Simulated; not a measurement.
The numbers below are computed, except where a source is named.
Exchange energies: the exact (Fock) value of the Kohn-Sham orbitals and density-functional approximations, in hartree. Species: Mg+ [Ne] 3s1; Si3+ [Ne] 3s1; Rg [Rn] 5f14 6d10 7s1. Level of theory: non-relativistic Kohn-Sham, PBE, spin-polarised, spherical densities, point nucleus (a radial shooting solver on a logarithmic mesh with Libxc functionals). Every spin shell is full or empty, so the densities are truly spherical. Functionals are evaluated on that one density, not self-consistently.

functional	Mg+	Si3+	Rg
exact	-15.8192	-19.4788	-586.915
LDA	-14.463	-17.836	-567.58
B88	-15.840	-19.481	-587.04
PBEsol	-15.245	-18.766	-577.55
PW86	-15.938	-19.588	-583.87
OPTX	-15.829	-19.480	-600.07
AM05	-14.657	-18.063	-568.41
EV93	-16.110	-19.777	-583.31
APBE	-15.942	-19.598	-587.82
revTPSS	-15.791	-19.409	-581.65
r2SCAN	-15.845	-19.492	-585.33
Tao-Mo	-15.843	-19.470	-581.96
MVS	-15.806	-19.440	-586.95

Time and hardware: 3 timed runs behind this needed 0.11 to 0.32 s of wall time each, on one thread (processor not recorded).
